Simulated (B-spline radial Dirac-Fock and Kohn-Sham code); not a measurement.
## 3d5/2 emission of Sg

System: the Sg atom, [Rn] 5f14 6d4 7s2 (predicted ground configuration).

The computed values come from a radial finite-basis atomic code: one-electron (LDA, Dirac) transition rates at Dirac-Fock energies.

```tsv
line	multipole	energy (eV)	rate (s⁻¹)	share (%)
Mζ1	E1	3605.2	1.54e+13	2.40
Mα2	E1	4506.3	2.65e+13	4.14
Mα1	E1	4531.6	5.20e+14	81.1
M5-O3	E1	4932.0	3.94e+12	0.615
M5-P3	E1	5259.1	6.49e+11	0.101
M5-O6	E1	5263.3	3.62e+12	0.564
M5-O7	E1	5267.0	7.08e+13	11.0
```

The listed lines hold 100.0 % of the radiative rate. The radiative width is 0.422 eV in the length form and 0.423 eV in the velocity form; the two differ because the transition energies are not eigenvalue differences of the potential that gave the orbitals.
